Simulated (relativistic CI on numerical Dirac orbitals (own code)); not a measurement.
**Line list: Forbidden lines, Db XVII**

These numbers are calculated, not measured: Dirac-Coulomb-Breit CI, separate exchange-only KLI orbitals for each configuration, QED by a radiative potential, unscaled Slater integrals (own radial code, finite nucleus).

Configuration list (outside the closed core [Xe] 4f14 5d10): 5f⁸6s²6p, 5f¹⁰6s, 5f⁸6s²7s, 5f⁸6s²8s. The list is cut by size and lacks configurations that can hold low levels.

```tsv
λ vac (nm)	Lower	Upper	Type	A (s⁻¹)	log gf
200.88	5f⁸6s²6p ⁶F°11/2 [1]	5f⁸6s²6p ⁴H°13/2 [23]	M1	3.63e+02	-5.51
201.50	5f⁸6s²6p ⁶F°11/2 [1]	5f⁸6s²6p ⁶I°11/2 [22]	M1	1.01e+01	-7.13
242.12	5f⁸6s²6p ⁶G°13/2 [2]	5f⁸6s²6p ⁴H°13/2 [23]	M1	4.25e+02	-5.28
243.01	5f⁸6s²6p ⁶G°13/2 [2]	5f⁸6s²6p ⁶I°11/2 [22]	M1	8.41e+01	-6.05
260.76	5f⁸6s²6p ⁶D°7/2 [3]	5f⁸6s²6p ⁶P°7/2 [19]	M1	6.05e+02	-5.31
264.98	5f⁸6s²6p ⁶G°13/2 [2]	5f⁸6s²6p ⁴I°15/2 [18]	M1	3.43e+01	-6.24
274.04	5f⁸6s²6p ⁶F°11/2 [1]	5f⁸6s²6p ⁶F°11/2 [14]	M1	7.45e+02	-5.00
275.68	5f⁸6s²6p ⁸F°9/2 [4]	5f⁸6s²6p ⁶I°11/2 [22]	M1	3.08e+01	-6.38
296.29	5f⁸6s²6p ⁸F°9/2 [4]	5f⁸6s²6p ⁶P°7/2 [19]	M1	4.06e+02	-5.37
317.88	5f⁸6s²6p ⁶D°7/2 [3]	5f⁸6s²6p ⁸F°7/2 [16]	M1	1.64e+02	-5.70
325.23	5f⁸6s²6p ⁸G°5/2 [7]	5f⁸6s²6p ⁸F°3/2 [25]	M1	7.39e+02	-5.33
334.17	5f⁸6s²6p ⁸F°9/2 [4]	5f⁸6s²6p ⁴I°9/2 [17]	M1	2.02e+02	-5.47
356.99	5f⁸6s²6p ⁶G°13/2 [2]	5f⁸6s²6p ⁶F°11/2 [14]	M1	2.49e+02	-5.24
357.23	5f⁸6s²6p ⁶G°13/2 [2]	5f⁸6s²6p ⁴L°13/2 [13]	M1	3.79e+02	-4.99
371.12	5f⁸6s²6p ⁴F°9/2 [5]	5f⁸6s²6p ⁴I°9/2 [17]	M1	9.37e+01	-5.71
372.30	5f⁸6s²6p ⁸F°9/2 [4]	5f⁸6s²6p ⁸F°7/2 [16]	M1	2.10e+02	-5.46
387.10	5f⁸6s²6p ⁸G°5/2 [7]	5f⁸6s²6p ⁶P°7/2 [19]	M1	3.51e+01	-6.20
392.31	5f⁸6s²6p ⁶F°11/2 [1]	5f⁸6s²6p ⁶G°11/2 [8]	M1	8.38e+01	-5.63
409.08	5f⁸6s²6p ⁴D°5/2 [9]	5f⁸6s²6p ⁸F°3/2 [25]	M1	3.04e+02	-5.52
411.67	5f⁸6s²6p ⁶G°11/2 [8]	5f⁸6s²6p ⁴H°13/2 [23]	M1	2.49e+01	-6.05
414.27	5f⁸6s²6p ⁶G°11/2 [8]	5f⁸6s²6p ⁶I°11/2 [22]	M1	1.56e+02	-5.32
417.20	5f⁸6s²6p ⁸G°1/2 [10]	5f⁸6s²6p ⁸F°3/2 [25]	M1	9.87e+01	-5.99
418.74	5f⁸6s²6p ⁴F°9/2 [5]	5f⁸6s²6p ⁸F°7/2 [16]	M1	4.42e+02	-5.03
432.24	5f⁸6s²6p ⁸F°9/2 [4]	5f⁸6s²6p ⁶F°11/2 [14]	M1	5.78e+01	-5.71
496.12	5f⁸6s²6p ⁴F°9/2 [5]	5f⁸6s²6p ⁶F°11/2 [14]	M1	3.36e+01	-5.83
527.91	5f⁸6s²6p ⁸G°5/2 [7]	5f⁸6s²6p ⁸F°7/2 [16]	M1	3.41e+01	-5.94
531.41	5f⁸6s²6p ⁶D°7/2 [3]	5f⁸6s²6p ⁴D°5/2 [9]	M1	8.64e+01	-5.66
562.11	5f⁸6s²6p ⁶G°11/2 [8]	5f⁸6s²6p ⁴I°9/2 [17]	M1	2.92e+01	-5.86
587.86	5f⁸6s²6p ⁶G°13/2 [2]	5f⁸6s²6p ⁶G°11/2 [8]	M1	1.11e+02	-5.16
598.80	5f⁸6s²6p ⁸G°3/2 [6]	5f⁸6s²6p ⁶D°1/2 [15]	M1	1.36e+02	-5.84
612.21	5f⁸6s²6p ⁶F°11/2 [1]	5f⁸6s²6p ⁴F°9/2 [5]	M1	5.90e+01	-5.48
614.29	5f⁸6s²6p ⁸F°9/2 [4]	5f⁸6s²6p ⁸G°7/2 [11]	M1	1.11e+02	-5.30
699.63	5f⁸6s²6p ⁸G°5/2 [7]	5f⁸6s²6p ⁶F°3/2 [12]	M1	4.02e+01	-5.93
732.83	5f⁸6s²6p ⁸G°7/2 [11]	5f⁸6s²6p ⁴I°9/2 [17]	M1	3.55e+01	-5.54
748.77	5f⁸6s²6p ⁶F°11/2 [1]	5f⁸6s²6p ⁸F°9/2 [4]	M1	7.24e+01	-5.22
751.88	5f⁸6s²6p ⁴F°9/2 [5]	5f⁸6s²6p ⁸G°7/2 [11]	M1	4.43e+01	-5.52
752.42	5f⁸6s²6p ⁶F°11/2 [14]	5f⁸6s²6p ⁴H°13/2 [23]	M1	1.86e+01	-5.65
760.07	5f⁸6s²6p ⁴L°13/2 [13]	5f⁸6s²6p ⁶I°11/2 [22]	M1	2.24e+01	-5.63
791.10	5f⁸6s²6p ⁴D°5/2 [9]	5f⁸6s²6p ⁸F°7/2 [16]	M1	2.98e+01	-5.65
799.00	5f⁸6s²6p ⁶D°7/2 [3]	5f⁸6s²6p ⁸G°5/2 [7]	M1	1.10e+02	-5.20
824.08	5f⁸6s²6p ⁸F°9/2 [4]	5f⁸6s²6p ⁶G°11/2 [8]	M1	3.73e+01	-5.34
910.57	5f⁸6s²6p ⁶G°11/2 [8]	5f⁸6s²6p ⁴L°13/2 [13]	M1	1.23e+01	-5.67
1026.2	5f⁸6s²6p ⁴L°13/2 [13]	5f⁸6s²6p ⁴I°15/2 [18]	M1	2.05e+01	-5.29
1179.4	5f⁸6s²6p ⁶F°11/2 [1]	5f⁸6s²6p ⁶G°13/2 [2]	M1	6.79e+00	-5.70
1196.0	5f⁸6s²6p ⁸G°5/2 [7]	5f⁸6s²6p ⁸G°7/2 [11]	M1	2.24e+01	-5.42
```

Terms are leading LS components. Brackets give the number of a level in order of energy, since labels repeat. The list gives strong lines, with weight on those to low levels, among the lowest 200 of 3055 levels, so that lines to higher ones, which can be the strongest, are missing. Levels whose partners in the same complex of configurations lie outside the list can be far off, and so can their lines. Rates are taken at the computed energies, electric ones in the length gauge.

At this charge energies of transitions that change n are usually good to better than 1 %, and those within a shell (Δn = 0) to a few per cent. Terms inside the open d or f shell come out 10 to 20 % too wide with unscaled integrals.

Problem. From the table, what is the radiative lifetime of 5f⁸6s²6p ⁶I°11/2?

Solution. The listed rates from this level add up to about 3.04e+02 s⁻¹, 98 % of its decay; with all channels τ = 3.22e-03 s.

LS names give the leading component of a level, which can be under half, so a name can repeat, a term be missing and a line seem to break the LS rules.

Timing: the run behind this took 2.3 s of wall time on one thread (processor not recorded).
